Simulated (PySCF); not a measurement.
C3H6BrF, SMILES CC[C@H](F)Br. Heavy atoms are numbered as in [CH3:1][CH2:2][C@H:3]([F:4])[Br:5]. Hydrogens are named by the atom that carries them.

Geometry: B3LYP-D3(BJ)/def2-SVP. The structure was generated by enumeration; whether it is a known compound was not checked. The values are those of a single conformer.

Level of theory: PBE/def2-TZVP in PySCF.

ESP charges are fitted to the potential on shells at 1.4 to 2.0 van der Waals radii. Atomic charges (e), one atom of each kind:

```json
[
 {"atom": "C1 (CH3)", "Mulliken": "-0.38", "Löwdin": "-0.32", "ESP fit": "-0.31", "IAO": "-0.43", "meta-Löwdin": "-0.35"},
 {"atom": "C2 (CH2)", "Mulliken": "-0.16", "Löwdin": "-0.31", "ESP fit": "0.06", "IAO": "-0.28", "meta-Löwdin": "-0.21"},
 {"atom": "C3 (CH)", "Mulliken": "0.12", "Löwdin": "-0.56", "ESP fit": "-0.14", "IAO": "0.14", "meta-Löwdin": "0.19"},
 {"atom": "F4", "Mulliken": "-0.16", "Löwdin": "0.17", "ESP fit": "-0.08", "IAO": "-0.27", "meta-Löwdin": "-0.26"},
 {"atom": "Br5", "Mulliken": "-0.15", "Löwdin": "0.22", "ESP fit": "-0.11", "IAO": "-0.09", "meta-Löwdin": "-0.12"},
 {"atom": "H on C1", "Mulliken": "0.13", "Löwdin": "0.13", "ESP fit": "0.10", "IAO": "0.15", "meta-Löwdin": "0.13"},
 {"atom": "H on C2", "Mulliken": "0.11", "Löwdin": "0.15", "ESP fit": "0.07", "IAO": "0.15", "meta-Löwdin": "0.12"},
 {"atom": "H on C3", "Mulliken": "0.12", "Löwdin": "0.13", "ESP fit": "0.17", "IAO": "0.16", "meta-Löwdin": "0.13"}
]
```

Problem. Give the Mayer and Wiberg (Löwdin basis) orders of the bonds. (The exact figures need the calculation; the answer reports its results.)

Solution. 
| bond | Mayer | Wiberg |
|---|---|---|
| C1–C2 | 1.02 | 1.29 |
| C2–C3 | 1.01 | 1.27 |
| C3–F4 | 1.09 | 1.73 |
| C3–Br5 | 1.03 | 1.49 |
